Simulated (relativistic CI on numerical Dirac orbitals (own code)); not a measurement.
# What each ingredient does to the levels of Og CXIII

Base calculation: Dirac-Coulomb-Breit CI, separate exchange-only KLI orbitals for each configuration, a model potential for QED, unscaled Slater integrals.

Configuration list (outside the closed core 1s2): 2s2.2p2, 2s.2p3, 2p4, 2s2.2p.3s, 2s2.2p.3p, 2s2.2p.3d, 2p3.3s, 2s.2p2.3s, 2s2.2p.4s, 2p3.3p, 2s2.3s2, 2s2.2p.4p, 2p3.3d, 2s.2p2.3p, 2s2.2p.4d, 2s2.2p.4f. Levels of other configurations are missing.

Variants: (1) one mean potential for all configurations. Shifts of the energy above 2s2.2p2 3P_0, in eV, for the lowest level and the first level of each name with at least 55 % of one term (blank where a level changes its place among those of its configuration and J or its character, or is not in the variant):

| Level | Base | Δ(1) |
| --- | --- | --- |
| 2s2.2p2 3P_0 | 0.0 | 0.0 |
| 2s2.2p2 3P_1 | 15264.1 | +0.4 |
| 2s2.2p2 1D_2 | 15268.8 | +0.4 |
| 2s2.2p2 3P_2 | 30725.2 | +0.7 |
| 2s2.2p2 1S_0 | 30857.9 | +0.7 |
| 2s.2p3 3D°_3 | 31018.3 | +0.8 |
| 2s.2p3 3P°_0 | 31208.8 | +0.8 |
| 2s.2p3 1D°_2 | 31237.0 | +0.8 |
| 2s.2p3 3P°_1 | 31241.9 | +0.8 |
| 2p4 3P_2 | 31731.4 | +1.9 |
| 2p4 1S_0 | 31865.4 | +2.0 |
| 2s2.2p.3s 3P°_1 | 36030.7 | -6.2 |
| 2s2.2p.3s 3P°_0 | 36030.8 | -6.3 |
| 2s2.2p.3p 3D_1 | 36135.3 | -5.1 |

At this charge energies of transitions that change n are usually good to better than 1 %, and those within a shell (Δn = 0) to a few per cent.

Ionisation energy from the two ground configurations alone: base 61377.1 eV.

LS names give the leading component of a level, which can be under half, so a name can repeat, a term be missing and a line seem to break the LS rules.

Cost: of two timed runs behind this, the shorter took 1.1 s of wall time and the longer 1.3 s, on one thread (processor not recorded).
